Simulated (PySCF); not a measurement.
CHCl2, charge -1, singlet, at a GFN2-xTB geometry.

Input for PySCF:
```python
from pyscf import gto, scf, dft

mol = gto.Mole()
mol.atom = '''
    C    -0.12314110   -0.01095061    0.90506640
    Cl   -0.00135195    1.46667290   -0.18181659
    Cl   -0.00783095   -1.46169315   -0.21812909
    H     0.89495595   -0.01895205    1.36867808
'''
mol.basis = '6-31g'
mol.charge = -1
mol.verbose = 3
mol.build()

mf = dft.RKS(mol)
mf.xc = 'lc_wpbe'
mf.kernel()
```

**Question.** What does this run give for the number of basis functions, total energy, HOMO-LUMO gap, HOMO energy, nuclear repulsion energy, Mulliken (on the basis functions themselves) charges in atom order?

**Answer.** 
* **number of basis functions**: 37
* **total energy**: -958.6974 Eh
* **HOMO-LUMO gap**: 10.53 eV (the LUMO is unbound, so this gap is set by the basis; diffuse functions, which 6-31G lacks, would lower it)
* **HOMO energy**: -1.84 eV
* **nuclear repulsion energy**: 121.5130 Eh
* **Mulliken (on the basis functions themselves) charges in atom order**: C1 -0.58, Cl2 -0.26, Cl3 -0.26, H4 0.09
